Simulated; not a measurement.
Values are calculated unless marked as measured or tabulated.
Ionisation of the hassium ion Hs3+, [Rn] 5f14 6d4 7s1, to Hs4+, [Rn] 5f14 6d4, under several functionals. Scalar-relativistic Kohn-Sham, spin-polarised, spherical densities, finite nucleus; open shells are filled with parallel spins first (spin-orbit coupling, left out, can overturn this in heavy ions); a radial shooting solver on a logarithmic mesh with Libxc functionals.

functional                                        E(Hs3+) (hartree)  Exc (hartree)  IE (eV)  -e(HOMO) (eV)  <r> HOMO (bohr)  IE error (eV)
LDA (Slater exchange, Perdew-Zunger correlation)        -42503.0907      -615.6534   39.327         34.840            2.351         +1.627
XLYP                                                    -42526.5512      -638.7485   38.866         34.353            2.358         +1.166
HCTH/407                                                -42542.5075      -655.5517   39.138         34.798            2.321         +1.438
MS2 meta-GGA                                            -42522.7865      -632.6370   39.025         34.593            2.351         +1.325

NIST Atomic Spectra Database: 37.7 eV (semi-empirical). Closest: XLYP. The Delta-SCF values span 0.46 eV, the total energies 39.42 hartree. The highest occupied level is 7s. Open shells are spherical and high-spin; term and fine-structure splittings are not resolved. Spin-orbit splitting is averaged out at the scalar-relativistic level.

Run times: 8 timed runs behind this took 0.42 to 0.53 s of wall time each (median 0.47 s), on one thread of Arm Neoverse N1. The hosts were shared with other jobs.
